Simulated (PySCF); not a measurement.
**Distorted geometries of Ce(HCS2)3**

Ce(HCS2)3 (singlet in the valence; each metal's 4f electrons, 1 of them, lie in its core potential, out of spins and levels). PySCF 2.14.0, RKS r2SCAN, Ce lcecp-1-SVP with ECP47, S def2-SVP, C def2-SVP, H def2-SVP; non-relativistic Hamiltonian with scalar-relativistic core potentials where named; density fitting; no spin-orbit coupling. Relaxed geometry:

```xyz
13

Ce    0.0000    0.0000    0.0000
S     2.4900   -0.0039    1.5354
S     2.4900    0.0039   -1.5354
C     3.2108    0.0000    0.0000
H     4.3145    0.0000    0.0000
S    -1.2416    2.1584    1.5354
S    -1.2484    2.1545   -1.5354
C    -1.6054    2.7807    0.0000
H    -2.1573    3.7365    0.0000
S    -1.2484   -2.1545    1.5354
S    -1.2416   -2.1584   -1.5354
C    -1.6054   -2.7807    0.0000
H    -2.1573   -3.7365    0.0000
```

Question: Order these distorted geometries by energy above the relaxed one, lowest first.
A.
```xyz
13

Ce   -0.0571    0.1297    0.0498
S     2.4494    0.0555    1.2941
S     2.5925    0.0088   -1.6617
C     3.1608    0.0362    0.0317
H     4.0483   -0.1332    0.3032
S    -1.3472    2.2163    1.8198
S    -1.1904    1.8503   -1.6413
C    -1.3575    2.8914    0.0886
H    -1.9550    3.6238   -0.0137
S    -1.3262   -1.9916    1.4962
S    -1.1885   -1.9793   -1.4680
C    -1.6640   -2.8346   -0.1116
H    -2.1652   -3.8732   -0.1872
```
B.
```xyz
13

Ce    0.0718    0.0335   -0.1629
S     2.7235   -0.0758    1.4883
S     2.2744   -0.1139   -1.2318
C     3.1890   -0.0240    0.1597
H     4.3807   -0.1698    0.0376
S    -1.0019    2.0377    1.5474
S    -1.3082    2.3408   -1.5452
C    -1.4541    2.8561   -0.1864
H    -2.5254    3.7548   -0.0220
S    -1.3606   -2.0448    1.4347
S    -1.2667   -2.1906   -1.7608
C    -1.5215   -2.8845   -0.1132
H    -2.2010   -3.5197    0.3544
```
C.
```xyz
13

Ce   -0.0144   -0.0180   -0.0136
S     2.5275    0.1149    1.5675
S     2.5073    0.1203   -1.4810
C     3.1931   -0.1787    0.0264
H     4.2510   -0.0402    0.0486
S    -1.2601    2.2167    1.4104
S    -1.4071    2.0497   -1.6195
C    -1.5664    2.6773    0.1118
H    -2.2415    3.8419    0.0156
S    -1.1931   -2.1029    1.5116
S    -1.1251   -2.1135   -1.4151
C    -1.6373   -2.7409   -0.0880
H    -2.0339   -3.8267   -0.0747
```

Answer: C (3.60 eV), A (5.35 eV), B (6.83 eV).

Question: Which forces (eV/Å) act in the one that lies 6.83 eV up?

Answer: 
```
Ce   -4.32  -0.24   2.01
S    -6.01  -0.18  16.79
S     2.90  -0.09  -4.91
C     9.04  -0.69 -13.29
H    -2.03   0.70  -0.55
S    -0.24   1.59  -2.48
S     1.87  -3.80 -10.40
C    -5.07   4.36  12.75
H     3.54  -2.13   0.00
S     1.29   0.31  -1.05
S    -0.14  -1.37   2.54
C     0.78   4.67  -0.19
H    -1.60  -3.14  -1.22
```
Forces carry noise of the integration grid, about 0.01 to 0.03 eV/Å.

No frequency check is given that shows the relaxed geometry to be a minimum. An lcecp potential fixes the number of 4f electrons, so in runs with it no electron can move into or out of that shell.

Timing: 4 timed runs behind this (inputs of 13 atoms) needed 18 s to 5.9 min of wall time each, on 4 threads of Arm Neoverse V2. The hosts were shared with other jobs.
